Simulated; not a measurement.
All-electron atom: Ta I in [Xe] 4f14 5d3 6s2 (the NIST ground configuration). All-electron calculation, Dirac Kohn-Sham, exchange-only B88, spin-unpolarised, spherical densities, point nucleus; open shells fill j = l - 1/2 first. Program: a radial shooting solver on a logarithmic mesh with Libxc functionals.

Radial electron density D(r) = 4 pi r^2 rho(r):

| r (bohr) | D(r) (e/bohr) |
|---|---|
| 0.001729 | 16.84 |
| 0.002029 | 21.13 |
| 0.002362 | 26.02 |
| 0.00275 | 31.79 |
| 0.003201 | 38.49 |
| 0.003727 | 46.09 |
| 0.004373 | 54.98 |
| 0.005091 | 64.04 |
| 0.005927 | 73.36 |
| 0.0069 | 82.44 |
| 0.008097 | 91.04 |
| 0.009427 | 97.55 |
| 0.01097 | 101.8 |
| 0.01278 | 103.2 |
| 0.01487 | 101.9 |
| 0.01745 | 98.25 |
| 0.02032 | 94.12 |
| 0.02365 | 91.41 |
| 0.02754 | 92.23 |
| 0.03232 | 98.38 |
| 0.03762 | 108.8 |
| 0.0438 | 121.0 |
| 0.05099 | 130.4 |
| 0.05936 | 132.8 |
| 0.06965 | 126.2 |
| 0.08109 | 114.4 |
| 0.0944 | 104.6 |
| 0.1099 | 103.4 |
| 0.129 | 111.8 |
| 0.1501 | 120.5 |
| 0.1748 | 119.0 |
| 0.2035 | 102.8 |
| 0.2369 | 79.85 |
| 0.278 | 63.39 |
| 0.3236 | 62.53 |
| 0.3767 | 69.90 |
| 0.4386 | 73.04 |
| 0.5147 | 64.65 |
| 0.5992 | 49.30 |
| 0.6975 | 34.45 |
| 0.812 | 24.40 |
| 0.9453 | 18.68 |
| 1.109 | 14.66 |
| 1.291 | 11.09 |
| 1.503 | 7.693 |
| 1.75 | 4.990 |
| 2.054 | 3.162 |
| 2.391 | 2.194 |
| 2.784 | 1.623 |
| 3.241 | 1.194 |
| 3.773 | 0.8142 |
| 4.427 | 0.4784 |
| 5.154 | 0.2490 |
| 6 | 0.1104 |
| 6.985 | 0.04095 |
| 8.197 | 0.01166 |
| 9.543 | 0.002823 |
| 11.11 | 0.0005360 |

D(r) has 4 maxima, at r = 0.0128, 0.0575, 0.160, 0.428 bohr, and minima at 0.0248, 0.104, 0.301 bohr, inside which lie 2.02, 11.14, 29.82 electrons.

The run behind this needed 0.18 s (wall time) on one thread of AMD EPYC 7R43. The host was shared with other jobs.
